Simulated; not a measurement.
The numbers below are computed, except where a source is named.
All-electron atom: the americium ion Am28+ in [Kr] 4d10 4f14 5s2 5p5. Level of theory: scalar-relativistic Kohn-Sham, PBEsol, spin-polarised, spherical densities, finite nucleus; open shells are filled with parallel spins first (spin-orbit coupling, left out, can overturn this in heavy ions); Fermi nuclear charge, rms radius 5.9048 fm (a radial shooting solver on a logarithmic mesh with Libxc functionals).

Unscreened Slater integrals over Kohn-Sham orbitals (cm^-1). They are taken over the spin-up orbitals.

\begin{tabular}{lr}
integral & value \\ \hline
F0(5p,5p) & 305490 \\
F2(5p,5p) & 164750 \\
F0(5p,5s) & 318000 \\
G1(5p,5s) & 211380 \\
F0(5p,4f) & 372680 \\
F2(5p,4f) & 123190 \\
G2(5p,4f) & 37585 \\
G4(5p,4f) & 35328 \\
F0(5s,5s) & 333160 \\
F0(5s,4f) & 399210 \\
G3(5s,4f) & 46624 \\
F0(4f,4f) & 611400 \\
F2(4f,4f) & 318720 \\
F4(4f,4f) & 206650 \\
F6(4f,4f) & 150740 \\
\end{tabular}

Derived for the open shells (J is the average intra-shell exchange parameter used in DFT+U). 5p: J = F2/5 = 32950 cm^-1.

Run time: the calculation behind this took 0.23 s of wall time on one thread (processor not recorded).
